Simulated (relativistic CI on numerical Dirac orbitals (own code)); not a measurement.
**What each ingredient does to the levels of No XLI**

Base calculation: Dirac-Coulomb-Breit CI, separate exchange-only KLI orbitals for each configuration, model QED (radiative potential, 1s self-energy scaled to tabulated hydrogen-like ionisation energies), unscaled Slater integrals.

Configuration list (outside the closed core [Kr] 4d10): 4f14 5s2, 4f14 5s 5p, 4f14 5s 5d, 4f14 5s 5f, 4f14 5p 5d, 4f14 5s 5g, 4f13 5s2 5p, 4f13 5s2 5d, 4f14 5p2, 4f13 5p3, 4f13 5p2 5d, 4f14 5d2, 4f13 5p 5d2, 4f13 5d3, 4f14 5f2, 4f13 5p 5f2, 4f13 5d 5f2. Double excitations out of closed p, d and f shells are left out; levels of such configurations are missing from the list, as are those of other unlisted configurations, and high levels can miss mixing partners.

The lowest level and the first level of each name with at least 55 % of one term (blank where a level has no safe partner in the second run):

```
           Level  Base (eV)  Shift (eV)
   4f14 5s2 1S_0      0.000       0.000
4f14 5s 5p 3P°_0     80.267      -1.091
4f14 5s 5p 3P°_1     86.754      -1.067
   4f14 5p2 3P_0    181.798      -2.173
4f14 5s 5p 3P°_2    227.331      +0.411
4f14 5s 5p 1P°_1    239.970      +0.405
   4f14 5p2 3P_1    322.706      -0.680
   4f14 5p2 1D_2    324.060      -0.616
4f13 5s2 5p 3D_3    352.028      -2.615
 4f14 5s 5d 3D_1    370.449      +0.801
 4f14 5s 5d 3D_2    373.150      +2.010
4f13 5s2 5p 3G_3    373.562      -1.922
 4f14 5s 5d 3D_3    396.954      +1.221
 4f14 5s 5d 1D_2    402.991      +1.158
```

At this charge energies of transitions that change n are usually good to better than 1 %, and those within a shell (Δn = 0) to a few per cent.

Question: One thing was changed in a second run, which moved the levels as shown. Which?
A. Breit term removed
B. configuration mixing switched off
C. QED terms removed

Answer: A. Breit term removed. The Breit term mainly narrows fine-structure intervals, so removing it widens them.

LS names give the leading component of a level, which can be under half, so a name can repeat, a term be missing and a line seem to break the LS rules.

Of two timed runs behind this, the shorter took 3.5 s of wall time and the longer 4.4 s, on one thread of Arm Neoverse N1. The hosts were shared, so the times are rough.
